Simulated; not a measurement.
Program: an electronic-structure code. Geometries: PBE0-D4/def2-TZVP. ΔE: electronic, gas phase. CBS: MP2 limit from def2 TZ/QZ plus the TZ coupled-cluster correction, frozen cores. DFT in def2-TZVPP. B3LYP here is the variant with VWN-RPA as its local correlation; programs differ in this. For Se outer-core shells are correlated without core-valence functions, which leaves a few kJ/mol of doubt a bond. Scalar relativity is left out up to krypton. One conformer a species, not always the lowest.

Consider the substitution at a C–Se bond: `OC[Se]CF` + `[SiH3][SeH]` → `FC[Se][SiH3]` + `OC[SeH]`.

| level | ΔE (kJ/mol) | difference from CCSD(T)/CBS |
| --- | --- | --- |
| PBE-D4 | 14.2 | -1.7 |
| r2SCAN-D4 | 15.9 | 0.0 |
| PBE0-D4 | 14.9 | -1.0 |
| B3LYP-D4 | 14.1 | -1.8 |
| ωB97X-V | 16.3 | 0.4 |
| ωB97M-V | 16.0 | 0.1 |
| B2PLYP | 15.3 | -0.6 |
| PBE | 14.2 | -1.7 |
| r2SCAN | 15.8 | -0.1 |
| PBE0 | 15.0 | -0.9 |
| B3LYP | 14.3 | -1.6 |
| HF/def2-TZVPP | 15.0 | -0.9 |
| MP2/def2-TZVPP | 16.7 | 0.8 |
| SCS-MP2/def2-TZVPP | 16.0 | 0.1 |
| CCSD/def2-TZVPP | 16.0 | 0.1 |
| CCSD(T)/def2-TZVPP | 16.0 | 0.1 |
| HF/def2-QZVPP | 14.7 | -1.2 |
| MP2/def2-QZVPP | 16.5 | 0.6 |
| SCS-MP2/def2-QZVPP | 15.8 | -0.1 |
| HF/CBS(def2) | 14.7 | -1.2 |
| MP2/CBS(def2) | 16.5 | 0.6 |
| CCSD/CBS(def2) | 15.9 | 0.0 |
| CCSD(T)/CBS | 15.9 | 0 |

Largest T1 diagnostic among the species: 0.011.

CCSD(T)/CBS has its own doubt, a few kJ/mol and more with outer-core shells, so smaller differences from it don't rank the levels.

Wall times of runs on species here (6 to 10 atoms): PBE-D4/def2-TZVPP single point (4 runs), 1.1 to 2.5 s each; r2SCAN-D4/def2-TZVPP single point (4 runs), 2 to 4 s each; MP2/def2-QZVPP single point (4 runs), 7.5 to 25 s each; CCSD(T)/def2-TZVPP single point (4 runs), 10 s to 2.5 min each. They ran on 2 to 4 threads of various AMD EPYC, Arm Neoverse and Intel Xeon processors (where recorded). Some hosts were shared with other jobs. The program was a development build.
